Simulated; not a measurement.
## Molecular dynamics of F₂H₄OW

input.yaml

```yaml
crystal:
  periodic: [false, false, false]
  atoms:
    - { symbol: W, position_ang: [-0.028868, 0.255202, 0.050742] }
    - { symbol: H, position_ang: [0.140905, -0.882535, 1.285556] }
    - { symbol: F, position_ang: [1.813162, 0.297964, 0.194279] }
    - { symbol: F, position_ang: [0.098755, 2.145386, -0.273138] }
    - { symbol: O, position_ang: [-1.818891, 0.162651, 0.362629] }
    - { symbol: H, position_ang: [-2.664882, -0.018411, 0.779723] }
    - { symbol: H, position_ang: [0.17774, -1.452299, -0.024241] }
    - { symbol: H, position_ang: [-0.085021, -0.504257, -1.431851] }
basis:
  gaussian: { orbitals: def2-SVP }
hamiltonian:
  xc: pbe0
  dispersion: d4
md:
  timestep: 0.5
  n_steps: 150
  ensemble: nve
  temperature: 100.0
  initial_velocities: maxwell_boltzmann
  seed: 553464
```

Run as:

```bash
$ dft run input.yaml --threads 1 --pin off --max-ram 2048MiB --backend cpu --events-out ev --progress --plain --runs-dir out
```

It starts from a relaxed structure.

Output, in part (step lines, the closing report, with atoms numbered from 0):

```
md step     0: t =     0.00 fs  T =   100.0 K  F+E_penalty+E_count = -9360.20000947 eV  E_kin = 0.077556 eV  conserved = -9360.12245347 eV  (31 SCF iters)
[... lines left out ...]
Total energy: -9360.16665556 eV, -343.9797800431 hartree
Atom 0 at    -0.029001     0.255147     0.047023 Å, force     0.183532    -0.133715    -0.689136 eV/Å
Atom 1 at     0.086247    -0.942104     1.205008 Å, force     0.241577    -0.264121     0.295941 eV/Å
Atom 2 at     1.810656     0.297530     0.227200 Å, force    -0.165390     0.019957     0.182010 eV/Å
Atom 3 at     0.096657     2.140773    -0.288907 Å, force     0.009659     0.106339     0.085132 eV/Å
Atom 4 at    -1.818514     0.163042     0.395092 Å, force    -0.051173     0.025477    -0.026168 eV/Å
Atom 5 at    -2.610392    -0.018423     0.914281 Å, force     0.121356     0.009474    -0.113820 eV/Å
Atom 6 at     0.178640    -1.449031    -0.153505 Å, force    -0.085786     0.200581     0.094713 eV/Å
Atom 7 at     0.019318    -0.348913    -1.516924 Å, force    -0.253776     0.036008     0.171329 eV/Å
Dipole moment:    -0.765097    -0.284644     0.331270 e Å
```

The steps, from the saved trajectory:

| time (fs) | T (K) | potential energy less start (eV) | conserved less start (meV/atom) |
| --- | --- | --- | --- |
| 0.0 | 100 | 0.000 | 0.00 |
| 2.5 | 71 | 0.023 | 0.03 |
| 5.0 | 52 | 0.038 | 0.03 |
| 7.5 | 56 | 0.034 | 0.01 |
| 10.0 | 29 | 0.055 | 0.03 |
| 12.5 | 23 | 0.060 | 0.03 |
| 15.0 | 50 | 0.039 | 0.02 |
| 17.5 | 61 | 0.030 | 0.01 |
| 20.0 | 51 | 0.038 | 0.03 |
| 22.5 | 66 | 0.027 | 0.02 |
| 25.0 | 66 | 0.026 | 0.01 |
| 27.5 | 39 | 0.048 | 0.04 |
| 30.0 | 42 | 0.045 | 0.02 |
| 32.5 | 46 | 0.042 | 0.02 |
| 35.0 | 30 | 0.055 | 0.03 |
| 37.5 | 32 | 0.053 | 0.02 |
| 40.0 | 45 | 0.043 | 0.02 |
| 42.5 | 48 | 0.040 | 0.02 |
| 45.0 | 52 | 0.038 | 0.02 |
| 47.5 | 61 | 0.031 | 0.02 |
| 50.0 | 61 | 0.031 | 0.01 |
| 52.5 | 43 | 0.045 | 0.03 |
| 55.0 | 41 | 0.046 | 0.02 |
| 57.5 | 43 | 0.044 | 0.02 |
| 60.0 | 48 | 0.040 | 0.03 |
| 62.5 | 58 | 0.033 | 0.02 |
| 65.0 | 65 | 0.027 | 0.03 |
| 67.5 | 73 | 0.021 | 0.01 |
| 70.0 | 58 | 0.033 | 0.03 |
| 72.5 | 51 | 0.038 | 0.03 |
| 75.0 | 57 | 0.033 | 0.02 |

The run went to its last step. The conserved energy stayed within 0.039 meV per atom of its start (net change 0.015 meV per atom), so the integration is sound. Over the second half the temperature averaged 0.53 of the 100 K drawn at the start: a run that starts near a minimum puts about half its kinetic energy into the potential. A run of 0.075 ps of so small a system gives no equilibrium averages.

The same pairs are bonded in the first frame and the last. Pairs count as bonded within 1.25 times the sum of covalent radii (0.12 Å more for H–H).

Last frame:

```xyz
8
Properties=species:S:1:pos:R:3
W -0.029 0.255 0.047
H 0.086 -0.942 1.205
F 1.811 0.297 0.227
F 0.097 2.141 -0.289
O -1.819 0.163 0.395
H -2.610 -0.018 0.914
H 0.179 -1.449 -0.153
H 0.019 -0.349 -1.517
```

Run time: 14 min on 1 thread of Arm Neoverse V1, with other jobs on the host, peak memory 0.19 GiB.
